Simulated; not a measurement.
Values are calculated unless marked as measured or tabulated.
Question: These are the eigenvalues of the occupied orbitals of an atom or ion with whole-number occupations (hartree). Level of theory: scalar-relativistic Kohn-Sham, SCAN, spin-polarised, spherical densities, finite nucleus; meta-GGA in the generalised Kohn-Sham scheme; Fermi nuclear charge, rms radius of each element as measured or else 0.836 A^(1/3) + 0.57 fm (a radial shooting solver on a logarithmic mesh with Libxc functionals).

orbital  eigenvalue
1s up     -5264.862
1s down   -5264.862
2s up     -1035.420
2s down   -1035.411
2p up     -836.1492
2p down   -836.1404
3s up     -284.0793
3s down   -284.0748
3p up     -229.6210
3p down   -229.6153
3d up     -188.2208
3d down   -188.2118
4s up     -90.76230
4s down   -90.74763
4p up     -72.92280
4p down   -72.91074
4d up     -57.03673
4d down   -57.02225
4f up     -41.09496
4f down   -41.07923
5s up     -35.55188
5s down   -35.48844
5p up     -29.55868
5p down   -29.48862
5d up     -23.66288
5d down   -23.59320

Which element is it, and in what charge state? The configuration may be excited. Open shells, if any, are filled with parallel spins first.

Answer: Z = 100, fermium, charge +23: Fm23+ in [Xe] 4f14 5d9. The list shows which subshells hold electrons but not how many an open one holds; the 1s level, -5264.9 hartree, gives Z - s = 102.6 by -(Z - s)^2/2, which with screening and relativity narrows Z to a few neighbours, and the depths of the outer levels then fix element, charge and occupations together.

Cost: the calculation behind this took 0.28 s of wall time on one thread (processor not recorded).
